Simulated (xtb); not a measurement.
Relaxation of F3H3Si3 (drawn as F[SiH2][Si](F)(F)[SiH]). Method: GFN2-xTB as run in xtb 6.7.1.

```bash
xtb start.xyz --gfn 2 --chrg 0 --uhf 0 --ohess vtight --cycles 600 --iterations 500
```

```xyz
9

F      0.905479    -0.003620    -2.234876
Si     0.384993     0.563514    -0.734598
Si     0.201622    -1.148057     0.687070
F      1.702891    -1.895006     0.863377
F      1.500761     1.675910    -0.134131
Si    -1.605857     1.549919    -0.957699
H     -0.256873    -0.649309     1.992046
H     -0.771666    -2.116261     0.160883
H     -2.061354     2.022983     0.357861
```

Output:

```
   -------------------------------------------------
          |                Calculation Setup                |
           -------------------------------------------------

          program call               : xtb start.xyz --gfn 2 --chrg 0 --uhf 0 --ohess vtight --cycles 600 --iterations 500
          coordinate file            : start.xyz


           -------------------------------------------------
          |                 G F N 2 - x T B                 |
           -------------------------------------------------

        Reference                      10.1021/acs.jctc.8b01176
      * Hamiltonian:
        H0-scaling (s, p, d)           1.850000    2.230000    2.230000
        zeta-weighting                 0.500000
      * Dispersion:
        s8                             2.700000
        a1                             0.520000
        a2                             5.000000
        s9                             5.000000
      * Repulsion:
        kExp                           1.500000    1.000000
        rExp                           1.000000
      * Coulomb:
        alpha                          2.000000
        third order                    shell-resolved
        anisotropic                    true
        a3                             3.000000
        a5                             4.000000
        cn-shift                       1.200000
        cn-exp                         4.000000
        max-rad                        5.000000


          ...................................................
          :                      SETUP                      :
          :.................................................:
          :  # basis functions                  45          :
          :  # atomic orbitals                  42          :
          :  # shells                           18          :
          :  # electrons                        36          :
          :  max. iterations                   500          :
          :  Hamiltonian                  GFN2-xTB          :
          :  restarted?                      false          :
          :  GBSA solvation                  false          :
          :  PC potential                    false          :
          :  electronic temp.          300.0000000     K    :
          :  accuracy                    1.0000000          :
          :  -> integral cutoff          0.2500000E+02      :
          :  -> integral neglect         0.1000000E-07      :
          :  -> SCF convergence          0.1000000E-05 Eh   :
          :  -> wf. convergence          0.1000000E-03 e    :
          :  Broyden damping             0.4000000          :
          :  net charge                          0          :
          :  unpaired electrons                  0          :
          ...................................................

 iter      E             dE          RMSdq      gap      omega  full diag
   1    -20.9929555 -0.209930E+02  0.118E+01    0.52       0.0  T
   2    -21.0699859 -0.770305E-01  0.798E+00    1.04       1.0  T
   3    -21.0734148 -0.342883E-02  0.458E+00    1.09       1.0  T
   4    -21.0757089 -0.229419E-02  0.184E+00    1.42       1.0  T
   5    -21.0837633 -0.805437E-02  0.723E-01    1.37       1.0  T
   6    -21.0849538 -0.119044E-02  0.280E-01    1.37       1.0  T
   7    -21.0850248 -0.710234E-04  0.246E-01    1.38       1.0  T
   8    -21.0850445 -0.196787E-04  0.777E-02    1.37       1.0  T
   9    -21.0850499 -0.548654E-05  0.258E-02    1.37       1.3  T
  10    -21.0850500 -0.369765E-08  0.135E-02    1.38       2.5  T
  11    -21.0850504 -0.456162E-06  0.464E-03    1.37       7.2  T
  12    -21.0850504 -0.880214E-08  0.141E-03    1.37      23.7  T
  13    -21.0850504 -0.220832E-08  0.275E-04    1.37     121.3  T
  14    -21.0850504  0.108109E-10  0.151E-04    1.37     221.1  T

   *** convergence criteria satisfied after 14 iterations ***

         #    Occupation            Energy/Eh            Energy/eV
      -------------------------------------------------------------
         1        2.0000           -0.8815865             -23.9892
       ...           ...                  ...                  ...
        12        2.0000           -0.5020036             -13.6602
        13        2.0000           -0.5003820             -13.6161
        14        2.0000           -0.4953665             -13.4796
        15        2.0000           -0.4526966             -12.3185
        16        2.0000           -0.4427596             -12.0481
        17        2.0000           -0.3944609             -10.7338
        18        2.0000           -0.3341235              -9.0920 (HOMO)
        19                         -0.2836070              -7.7173 (LUMO)
        20                         -0.2266118              -6.1664
        21                         -0.2184078              -5.9432
        22                         -0.1994915              -5.4284
        23                         -0.1803968              -4.9088
[...]
     4   9 F    1.128 --     3 Si   1.066
     5   9 F    1.085 --     2 Si   1.026
     6  14 Si   2.199 --     2 Si   1.107     9 H    0.951     3 Si   0.109
     7   1 H    0.990 --     3 Si   0.887
     8   1 H    0.985 --     3 Si   0.883
     9   1 H    0.989 --     6 Si   0.951
 ---------------------------------------------------------------------------

Topologies differ in total number of bonds
Writing topology from bond orders to xtbtopo.mol

molecular dipole:
                 x           y           z       tot (Debye)
 q only:       -0.020       0.862      -1.031
   full:        0.226       0.409      -0.675       2.086
molecular quadrupole (traceless):
                xx          xy          yy          xz          yz          zz
 q only:       -1.764      -2.516       2.827       6.177     -11.241      -1.063
  q+dip:       -0.304      -0.316       0.783       4.562     -10.650      -0.479
   full:       -0.177       2.644      -0.336       5.202      -8.311       0.513

           -------------------------------------------------
          |                Geometry Summary                 |
           -------------------------------------------------

      molecular mass/u    :      144.2755279
   center of mass at/Å    :       -0.3230801       0.2990719      -0.0057905
  moments of inertia/u·Å² :        0.1942447E+03   0.4581942E+03   0.5269950E+03
Molecule has no symmetry elements
It seems to be the C1 point group
rotational constants/cm⁻¹ :        0.8678555E-01   0.3679146E-01   0.3198822E-01

 * 7 selected distances

     #   Z          #   Z                                           value/Å
     1   9 F        2  14 Si                                      1.6362703
     2  14 Si       3  14 Si                                      2.3186422 (max)
     3  14 Si       4   9 F                                       1.6253704
     2  14 Si       5   9 F                                       1.6337955
     2  14 Si       6  14 Si                                      2.3002064
     3  14 Si       7   1 H                                       1.4647054
     3  14 Si       8   1 H                                       1.4631288 (min)

 * 3 distinct bonds (by element types)

   Z      Z             #   av. dist./Å        max./Å        min./Å
   1 H   14 Si          2     1.4639171     1.4647054     1.4631288
   9 F   14 Si          3     1.6318121     1.6362703     1.6253704
  14 Si  14 Si          2     2.3094243     2.3186422     2.3002064

           -------------------------------------------------
          |               Frequency Printout                |
           -------------------------------------------------
 projected vibrational frequencies (cm⁻¹)
eigval :       -0.00    -0.00    -0.00     0.00     0.00     0.00
eigval :       28.11    69.93    84.00   118.65   152.83   181.98
eigval :      202.39   259.71   365.11   381.99   552.02   577.80
eigval :      604.11   698.32   723.73   732.70   769.84   777.43
eigval :     1956.41  2234.61  2258.43
 reduced masses (amu)
   1: 22.19   2: 23.77   3: 22.78   4: 21.53   5: 24.21   6: 23.65   7: 17.88   8: 17.77
   9: 13.79  10: 19.36  11: 16.42  12: 21.04  13: 21.22  14: 21.44  15: 23.11  16:  9.68
  17: 23.27  18:  3.00  19:  6.88  20:  4.19  21: 21.65  22: 22.23  23: 19.55  24:  6.58
  25:  1.89  26:  2.14  27:  1.60
 IR intensities (km·mol⁻¹)
   1:  0.06   2:  0.19   3:  0.48   4:  0.29   5:  0.07   6:  0.06   7:  4.30   8:  2.40
   9:  3.69  10:  1.90  11:  1.08  12: 11.66  13: 41.10  14: 24.17  15: 10.61  16: 37.13
  17: 59.00  18: 46.11  19: 34.81  20:385.97  21:110.56  22:174.66  23:260.77  24:442.33
  25:447.94  26:405.06  27:245.57
 Raman intensities (Ä⁴*amu⁻¹)
   1:  0.00   2:  0.00   3:  0.00   4:  0.00   5:  0.00   6:  0.00   7:  0.00   8:  0.00
   9:  0.00  10:  0.00  11:  0.00  12:  0.00  13:  0.00  14:  0.00  15:  0.00  16:  0.00
  17:  0.00  18:  0.00  19:  0.00  20:  0.00  21:  0.00  22:  0.00  23:  0.00  24:  0.00
  25:  0.00  26:  0.00  27:  0.00
 output can be read by thermo (or use thermo option).
 writing <g98.out> molden fake output.
 recommended (thermochemical) frequency scaling factor: 1.0
           -------------------------------------------------
          |             Thermodynamic Functions             |
           -------------------------------------------------

c1  symmetry found (for desy threshold:  0.10E+00) used in thermo

          ...................................................
          :                      SETUP                      :
          :.................................................:
          :  # frequencies                          21      :
          :  # imaginary freq.                       0      :
          :  linear?                             false      :
          :  only rotor calc.                    false      :
          :  symmetry                               c1      :
          :  rotational number                       1      :
          :  scaling factor                  1.0000000      :
          :  rotor cutoff                   50.0000000 cm⁻¹ :
          :  imag. cutoff                  -20.0000000 cm⁻¹ :
          :.................................................:

    mode    ω/cm⁻¹     T·S(HO)/kcal·mol⁻¹    T·S(FR)/kcal·mol⁻¹   T·S(vib)
   ------------------------------------------------------------------------
       1     28.11    -1.77660 (  9.08%)    -1.22674 ( 90.92%)    -1.27666
       2     69.93    -1.23888 ( 79.28%)    -0.95697 ( 20.72%)    -1.18048
       3     84.00    -1.13149 ( 88.85%)    -0.90269 ( 11.15%)    -1.10598
       4    118.65    -0.93089 ( 96.94%)    -0.80044 (  3.06%)    -0.92690
       5    152.83    -0.78613 ( 98.87%)    -0.72547 (  1.13%)    -0.78544
       6    181.98    -0.68814 ( 99.43%)    -0.67378 (  0.57%)    -0.68805
       7    202.39    -0.62948 ( 99.63%)    -0.64229 (  0.37%)    -0.62953
       8    259.71    -0.49603 ( 99.86%)    -0.56843 (  0.14%)    -0.49613
   ------------------------------------------------------------------------

   temp. (K)  partition function   enthalpy   heat capacity  entropy
                                   cal/mol     cal/K/mol   cal/K/mol   J/K/mol
 298.15  VIB  0.280E+04             4443.061     24.024     28.701
         ROT  0.523E+06              888.752      2.981     29.148
         INT  0.146E+10             5331.814     27.005     57.850
         TR   0.168E+28             1481.254      4.968     40.792
         TOT                        6813.0674    31.9729    98.6419   412.7177

       T/K    H(0)-H(T)+PV         H(T)/Eh          T*S/Eh         G(T)/Eh
   ------------------------------------------------------------------------
    298.15    0.108573E-01    0.421368E-01    0.468679E-01   -0.473113E-02
   ------------------------------------------------------------------------

         :::::::::::::::::::::::::::::::::::::::::::::::::::::
         ::                  THERMODYNAMIC                  ::
         :::::::::::::::::::::::::::::::::::::::::::::::::::::
         :: total free energy         -21.056562209744 Eh   ::
         ::.................................................::
         :: total energy              -21.051831076754 Eh   ::
         :: zero point energy           0.031279501343 Eh   ::
         :: G(RRHO) w/o ZPVE           -0.036010634333 Eh   ::
         :: G(RRHO) contrib.           -0.004731132990 Eh   ::
         :::::::::::::::::::::::::::::::::::::::::::::::::::::

optimized geometry written to: xtbopt.xyz


           -------------------------------------------------
          | TOTAL ENERGY              -21.051831076754 Eh   |
          | TOTAL ENTHALPY            -21.009694261360 Eh   |
          | TOTAL FREE ENERGY         -21.056562209744 Eh   |
          | GRADIENT NORM               0.000173923417 Eh/α |
          | HOMO-LUMO GAP               1.662596148488 eV   |
           -------------------------------------------------
```

Convergence was not reached. Cause: the optimiser ran out of steps.
